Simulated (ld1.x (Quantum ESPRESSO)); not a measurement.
## tantalum TM semilocal: all-electron and pseudo phase curves

ld1.x (Quantum ESPRESSO) 7.5 input, shortened:

```
&input
   title='Ta', zed=73., rel=1, dft='PZ', iswitch=3,
   config='[Xe] 4f14 5d3 6s1 6p0'
 /
 &inputp
   pseudotype=1, tm=.true., lloc=1,
   nlcc=.true., new_core_ps=.true.
 /
3
6S  1  0   1.00   0.00  2.45  2.45  0.0
5D  3  2   3.00   0.00  2.45  2.45  0.0
6P  2  1   0.00   0.00  2.60  2.60  0.0
 &test
   configts(1)='5d3 6s1 6p0'
 /
```

The phase is arctan(r·u′/u) with u = r·R(r), unwrapped; energies in Ry, scanned from -3 to 5 Ry. A pole is an energy at which the radial function vanishes at the test radius. The pseudo phase is shifted by a multiple of π to meet the all-electron one at the reference energy, and phase errors are pseudo minus all-electron; the curves can meet again beyond the range given. Levels narrower than the energy grid can be missing from the lists of poles.

```csv
channel,radius (bohr),reference energy (Ry),"poles, all-electron","poles, pseudo",unbroken range about the reference energy with phases within 0.05 rad,phase error 1 Ry above the reference energy (rad)
s,2.87,-0.88,1.03,"0.84, 4.87",below 1.5,-0.012
p,2.87,-0.50,2.47,"1.06, 4.92",-2.9 to -0.1,-0.168
d,2.87,-0.79,-0.31,"-0.31, 4.99",the whole range,+0.001
```

Phases in the d channel:

```tsv
E (Ry)	all-electron	pseudo
-3.00	1.337	1.337
-2.76	1.322	1.322
-2.52	1.304	1.304
-2.28	1.280	1.280
-2.04	1.248	1.248
-1.80	1.201	1.201
-1.56	1.123	1.123
-1.32	0.964	0.964
-1.08	0.484	0.484
-0.84	-0.796	-0.796
-0.60	-1.364	-1.364
-0.36	-1.549	-1.548
-0.12	-1.644	-1.643
0.12	-1.710	-1.709
0.36	-1.768	-1.766
0.60	-1.826	-1.824
0.84	-1.895	-1.892
1.08	-1.986	-1.981
1.32	-2.122	-2.114
1.56	-2.355	-2.339
1.80	-2.785	-2.756
2.04	-3.423	-3.389
2.28	-3.928	-3.907
2.52	-4.204	-4.193
2.76	-4.357	-4.351
3.00	-4.452	-4.448
3.24	-4.516	-4.513
3.48	-4.562	-4.561
3.72	-4.598	-4.598
3.96	-4.627	-4.627
4.20	-4.651	-4.651
4.44	-4.672	-4.672
4.68	-4.690	-4.691
4.92	-4.707	-4.708
```

Time and hardware: the calculation behind this took 1.6 s of wall time on one thread (processor not recorded).
